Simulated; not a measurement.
Reactions of CH$_{7}$AlGeSi, SMILES `[SiH3][CH]1[AlH][GeH2]1`.

Gas-phase electronic energies from the program, PBE0-D4/def2-TZVP geometries. CCSD(T)/CBS adds triple-zeta CCSD(T) − MP2 to the extrapolated MP2 energy (def2 sets, frozen cores). This one scheme is used for every species, atoms too. Open shells (•) are unrestricted, without spin–orbit coupling. Spin–orbit coupling would lower the free atoms: a little for Al, C, Si; clearly for Ge. Bonds to Ge are less sure, by a few kJ/mol each and by 10 to 20 or more in all where they break to atoms, as the def2 sets lack core-valence functions. Scalar relativity is left out up to krypton. One conformer a species, not always the lowest. Close contacts that the SMILES don't draw, and that count in the energies: H···Al 1.92 Å in `[SiH3][CH]1[AlH][GeH2]1`.

(1) Order these by ΔE at CCSD(T)/CBS, lowest first. (An estimate is asked.)
A. `[SiH3][CH]1[AlH][GeH2]1` + `O[SiH2][SiH](F)Cl` → `O[SiH2][SiH]([SiH3])Cl` + `F[CH]1[AlH][GeH2]1`
B. `[SiH3][CH]1[AlH][GeH2]1` → `C[SiH]1[AlH][GeH2]1`
C. `[SiH3][CH]1[AlH][GeH2]1` + CH₄ → `C[CH]1[AlH][GeH2]1` + SiH₄
D. `[SiH3][CH]1[AlH][GeH2]1` → Al• + C• + Ge• + 7 H• + Si•
E. `[SiH3][CH]1[AlH][GeH2]1` + `C[NH][AlH][Cl]` → `[SiH3][NH][AlH][Cl]` + `C[CH]1[AlH][GeH2]1`
F. `[SiH3][CH]1[AlH][GeH2]1` → `[GeH3][Al]1[CH2][SiH2]1`
G. `[SiH3][CH]1[AlH][GeH2]1` + H–F → `F[CH]1[AlH][GeH2]1` + SiH₄
H. `[SiH3][CH]1[AlH][GeH2]1` → `[CH2]1[AlH][GeH2][SiH2]1`

Largest T1 diagnostic: 0.018, for Al•.

Results:

(1) H (-22.9 kcal/mol), E (-7.7 kcal/mol), B (-3.2 kcal/mol), F (+6.7 kcal/mol), C (+26.1 kcal/mol), G (+41.9 kcal/mol), A (+72.0 kcal/mol), D (+773.8 kcal/mol).

Wall-clock times of runs on species here (2 to 12 atoms): PBE0-D4/def2-TZVP relaxation (13 runs), 0.76 to 70 s each; PBE0-D4/def2-TZVP vibrational analysis (7 runs), 1.2 s to 4.2 min each. They ran on 2 to 4 threads of various Arm Neoverse and Intel Xeon processors (where recorded). Some hosts were shared, so the times are rough. The program was a development build.
